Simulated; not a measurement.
Born–Oppenheimer molecular dynamics of CHGaO2 (5 atoms, charge 0, multiplicity 1). It starts from a relaxed structure.

All numbers below come from RKS B3LYP/def2-SVP.

| Quantity | Value |
| --- | --- |
| ensemble | NVT, Langevin thermostat |
| time step | 2.5 fs |
| steps asked | 40 |
| set temperature | 500 K |
| friction | 0.02 /fs |
| seed | 235088 |

First frame:

```xyz
5
Properties=species:S:1:pos:R:3
O 1.649 -1.670 1.533
C 0.910 -1.062 0.876
O 0.167 -0.453 0.216
Ga -0.709 2.044 -1.050
H -1.967 1.068 -1.617
```

Problem. What does the run give?

Solution. All steps were run.

```json
{
 "steps done": "40",
 "time covered": "100 fs",
 "mean temperature over the second half": "377 K",
 "spread of the potential energy over the second half": "6.3 meV per atom",
 "mean potential energy of the second half above the start": "15.7 meV per atom"
}
```

The mean temperature of the second half is 25 % below the set value. A step of 2.5 fs is long for free X–H stretches (periods near 10 fs) and can bias their spread and the temperature. A run of 0.1 ps of so small a system gives no equilibrium averages.

Problem. What happens to the structure?

Solution. The same pairs are bonded in the first frame and the last. Pairs count as bonded within 1.25 times the sum of covalent radii (0.12 Å more for H–H). Another seed would give other details.

Problem. How do temperature and energy run in time?

Solution. 
| time (fs) | T (K) | potential energy less start (eV) |
| --- | --- | --- |
| 0 | 400 | 0.000 |
| 7.5 | 305 | 0.064 |
| 15 | 129 | 0.180 |
| 22.5 | 172 | 0.174 |
| 30 | 331 | 0.131 |
| 37.5 | 497 | 0.113 |
| 45 | 367 | 0.111 |
| 52.5 | 358 | 0.149 |
| 60 | 595 | 0.106 |
| 67.5 | 451 | 0.082 |
| 75 | 354 | 0.065 |
| 82.5 | 394 | 0.084 |
| 90 | 351 | 0.031 |
| 97.5 | 181 | 0.054 |

Time of the run: 2 min on 1 thread of Arm Neoverse N1, on a shared host, peak memory 0.13 GiB.
